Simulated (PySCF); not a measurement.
# Telling isomers of C6H8N2OSi apart by NMR

[PySCF 2.14: PBE0/pcSseg-1 with gauge-including orbitals; geometry from PBE0-D3(BJ)/def2-SVP; isolated molecule; rapidly exchanging positions averaged; non-relativistic Hamiltonian; one conformer]

Referencing at the same level of theory: $^{1}$H and $^{13}$C vs TMS. Where no couplings were computed, multiplicities follow the n + 1 count of equivalent neighbours, and m marks all less simple cases (inequivalent or close neighbours, rings, F or P nearby). Shifts are as computed. Against solution values, carbons near 30 ppm lie about +2 ppm off and those near 130 ppm about +5 ppm. Of 1309 compounds with measured shifts, 239 miss one by over three times the rms of a fit or turn the order of signals round; such compounds aren't used in these exercises.

(1) Tabulate the signals of `C#Cc1cn([SiH2]OC)cn1`, `C#Cc1c(O[SiH3])cnn1C`, `C#C[SiH2]n1cncc1OC`, `C#C[Si@H](OC)n1ccnc1` and their relative energies.

(2) What is the quickest way to tell C#C[SiH2]n1cncc1OC from C#C[Si@H](OC)n1ccnc1?

(3) What is the quickest way to tell C#Cc1cn([SiH2]OC)cn1 from C#Cc1c(O[SiH3])cnn1C?

(4) What is the quickest way to tell C#Cc1cn([SiH2]OC)cn1 from C#C[Si@H](OC)n1ccnc1?

## Answers

(1) 
| SMILES | carbon types | δC | δH | E rel. (kcal/mol) |
| --- | --- | --- | --- | --- |
| C#Cc1cn([SiH2]OC)cn1 | 2×C 3×CH 1×CH3 | 142.2, 133.3, 127.3, 85.8, 80.9, 52.7 | 7.47 (m, 1H), 7.07 (m, 1H), 5.42 (s, 2H), 3.86 (s, 3H), 3.05 (s, 1H) | 10.5 |
| C#Cc1c(O[SiH3])cnn1C | 3×C 2×CH 1×CH3 | 154.2, 125.6, 116.3, 98.9, 74.2, 39.5 | 7.00 (s, 1H), 5.06 (s, 3H), 3.89 (s, 1H), 3.76 (s, 3H) | 37.8 |
| C#C[SiH2]n1cncc1OC | 2×C 3×CH 1×CH3 | 157.4, 134.6, 108.5, 107.7, 81.5, 56.3 | 7.16 (m, 1H), 6.31 (m, 1H), 5.10 (d, 2H), 3.74 (s, 3H), 2.61 (t, 1H) | 31.8 |
| C#C[Si@H](OC)n1ccnc1 | 1×C 4×CH 1×CH3 | 142.9, 138.2, 123.8, 105.7, 82.9, 52.4 | 7.36 (m, 1H), 7.33 (m, 1H), 7.16 (m, 1H), 5.06 (d, 1H), 3.84 (s, 3H), 2.56 (d, 1H) | 0.0 |

Energies are electronic energies at PBE0/pcSseg-1 on these geometries, without zero-point or thermal terms, each for the one conformer computed, which needn't be the lowest.

(2) Both give the same number of carbon signals, but DEPT or the intensities differ. The first has an aromatic carbon bearing oxygen (C) at 157.4 ppm, the second an aromatic CH next to a ring nitrogen at 123.8 ppm. Their most deshielded carbons lie at 157.4 and 142.9 ppm.

(3) Both give the same number of carbon signals, but DEPT or the intensities differ. The first has a substituted aromatic carbon next to a ring nitrogen (C) at 133.3 ppm, the second an aromatic carbon bearing oxygen (C) at 154.2 ppm. Their most deshielded carbons lie at 142.2 and 154.2 ppm. In the proton spectra the most deshielded non-exchanging signals are 7.47 (m, 1H) and 7.00 (s, 1H).

(4) Both give the same number of carbon signals, but DEPT or the intensities differ. The first has a substituted aromatic carbon next to a ring nitrogen (C) at 133.3 ppm, the second a terminal alkyne carbon (CH) at 105.7 ppm. Their most deshielded carbons lie at 142.2 and 142.9 ppm.

Timing: 4 timed runs behind this (PBE0/pcSseg-1 NMR shielding; inputs of 18 atoms) needed 69 to 88 s of wall time each, on one thread of Intel Xeon at 2.7 GHz. The hosts were shared, so the times are rough.
